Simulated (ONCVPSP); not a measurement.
## Building the ONCV potential for astatine (PBE, fully relativistic).

At (Z = 85), optimised norm-conserving Vanderbilt (ONCV), made with ONCVPSP 4.0.1 (PBE, fully relativistic). Core [Xe], reference 4f14 5d10 6s2 6p5. Waves: 6s: rc 1.35 bohr, ncon 4, nbas 8, qcut 4.2 1/bohr, 2 projectors, debl 1.1 Ha; 6p: rc 2.25 bohr, ncon 5, nbas 10, qcut 4 1/bohr, 2 projectors, debl 2.2 Ha; 5d: rc 1.65 bohr, ncon 4, nbas 9, qcut 11.3 1/bohr, 2 projectors, debl 1.6 Ha; 4f: rc 0.40 bohr, ncon 4, nbas 7, qcut 30.5 1/bohr, 3 projectors, debl 0.5 Ha. Local part: polynomial inside 0.30 bohr (lpopt 2, dvloc0 0 Ha). Core correction: none.

Open shells are filled in proportion to 2j + 1.

Question: Is a potential produced?

Answer: No. ONCVPSP 4.0.1 stopped with "optimize: ERROR ps0norm > uunorm, code will stop": the continuity conditions at rc already need more norm inside rc than the all-electron wave has, so norm conservation cannot be met. It happened in the s channel.

Cost: the ONCVPSP run behind this lasted 0.25 s of wall time on one thread (processor not recorded).
